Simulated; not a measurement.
Trend from Rf+ to Hs+: ionisation energy by Delta-SCF between NIST ground configurations, and size. Method: Dirac Kohn-Sham, LDA (Slater exchange, Perdew-Wang correlation), spin-unpolarised, spherical densities, finite nucleus; open shells fill j = l - 1/2 first; Fermi nuclear charge, rms radius of each element as measured or else 0.836 A^(1/3) + 0.57 fm; computed with a radial shooting solver on a logarithmic mesh with Libxc functionals.

species,configuration,IE (eV),NIST (eV),kind,-e(HOMO) (eV),r at 0.001 e/bohr^3 (bohr)
Rf+,[Rn] 5f14 6d1 7s2,14.735,14.35,theory,10.249 (6d3/2),4.54
Db+,[Rn] 5f14 6d2 7s2,17.087,14,theory,11.492 (6d3/2),4.49
Sg+,[Rn] 5f14 6d3 7s2,17.962,17.1,semi-emp.,12.692 (6d3/2),4.43
Bh+,[Rn] 5f14 6d4 7s2,18.792,17.5,semi-emp.,13.861 (6d3/2),4.36
Hs+,[Rn] 5f14 6d5 7s2,19.725,18.2,semi-emp.,13.148 (6d5/2),4.30

Reference values: NIST Atomic Spectra Database (exp. = measured, semi-emp. = semi-empirical, theory = theoretical value adopted there). Spin polarisation and multiplet splitting are left out, so open shells lie too high by an amount that depends on their filling.

Beside tabulated values, note that spin-unpolarised runs miss the spin-polarisation part of the exchange energy of open shells.

Timing: 10 timed runs behind this took 0.16 to 0.17 s of wall time each (median 0.16 s), on one thread (processor not recorded).
